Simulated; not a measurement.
Harmonic frequencies (cm⁻¹) at PBE0-D4/def2-TZVP from the program: 39, 76, 112, 117, 126, 299, 299, 454, 475, 482, 531, 586, 828, 869, 923, 928, 937, 942, 2206, 2210, 2228, 2230, 2237, 2241.

(1) Which molecule is it?
A. `C[O][Sb]([F])[F]`
B. `[F][SbH][SiH3]`
C. `[F][Sb]([SiH3])[SiH3]`
D. `C[CH2][SbH2]`

Results:

(1) C.

Wall-clock times of runs on species here: PBE0-D4/def2-TZVP vibrational analysis (4 runs), 48 s to 6 min each. They ran on 2 to 4 threads of AMD EPYC 9R45 or Arm Neoverse V2 (where recorded). Some shared hosts; development build.
